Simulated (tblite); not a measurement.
Species: C7H9NOS.
Numbering: `[CH:1]#[C:2][C@@H:3]1[CH2:4][NH:5][C:6](=[O:7])[C@H:8]1[S:9][CH3:10]` (hydrogens: H11 on C1; H12 on C3; H13, H14 on C4; H15 on N5; H16 on C8; H17, H18, H19 on C10)

A start from a force field or distance geometry was refined with tblite 0.8.0, GFN2-xTB geometry optimisation, gas phase. Values at the start:

| coordinate | start |
| --- | --- |
| C1≡C2 | 1.172 Å |
| C1–H11 | 1.075 Å |
| C2–C3 | 1.452 Å |
| C3–C4 | 1.540 Å |
| C3–C8 | 1.478 Å |
| C3–H12 | 1.143 Å |
| C4–N5 | 1.464 Å |
| C4–H13 | 1.084 Å |
| C4–H14 | 1.114 Å |
| N5–C6 | 1.410 Å |
| N5–H15 | 1.053 Å |
| C6=O7 | 1.257 Å |
| C8–S9 | 1.784 Å |
| C8–H16 | 1.133 Å |
| S9–C10 | 1.803 Å |
| C10–H17 | 1.086 Å |
| C2–C3–C8 | 119.1° |
| C3–C4–N5 | 98.9° |
| C3–C8–C6 | 99.8° |
| C3–C8–S9 | 118.0° |
| C4–C3–C8 | 99.4° |
| C4–N5–C6 | 106.6° |
| C6–C8–S9 | 111.6° |
| C8–S9–C10 | 109.8° |

Problem. How do these coordinates change at the GFN2-xTB level?

Solution. 
```tsv
coordinate	GFN2-xTB (Å or °)	change
N5–C6	1.347	-0.063
C8–S9	1.840	+0.056
C3–C8	1.531	+0.053
C3–H12	1.093	-0.050
C6=O7	1.210	-0.047
N5–H15	1.006	-0.047
C8–H16	1.090	-0.043
C1–H11	1.049	-0.026
C1≡C2	1.196	+0.024
C4–N5	1.441	-0.023
C4–H14	1.093	-0.021
C4–H13	1.097	+0.013
S9–C10	1.810	+0.007
C3–C4	1.542	+0.002
C2–C3	1.451	-0.001
C10–H17	1.087	+0.001
C8–S9–C10	99.0	-10.8
C2–C3–C8	110.1	-9.0
C4–N5–C6	115.2	+8.6
C3–C8–S9	110.3	-7.7
C6–C8–S9	106.9	-4.7
C3–C8–C6	104.3	+4.5
C3–C4–N5	102.9	+4.0
C4–C3–C8	103.0	+3.6
```

The energy falls by 1.230 eV over 212 L-BFGS steps, the largest force on an atom goes from 3.87 to 0.009 eV/Å, and the atoms move by 1.401 Å rms after alignment. The bond that changes most is N5–C6 (amide nitrogen to amide carbonyl carbon), which shortens by 0.063 Å. Bonds longer at the end by more than 0.005 Å: 5 of 19; shorter: 10. Among the dihedrals that turn most is C2–C3–C4–H14, from -66° to 27°. Rotational constants go from 1285, 1143, 650.4 to 1764, 870.6, 768.6 MHz.

Its GFN2-xTB frequencies are all real (lowest 52 cm⁻¹). One conformer, not necessarily the lowest.

The numbers are calculated, not measured.

Wall time of the runs with 19 atoms in the input: GFN2-xTB harmonic vibrations run, 0.8 s; GFN2-xTB geometry optimisation, 1.8 s. They ran on one thread of Arm Neoverse V1. This isn't a like-for-like benchmark. The hosts were shared, so the times are rough.
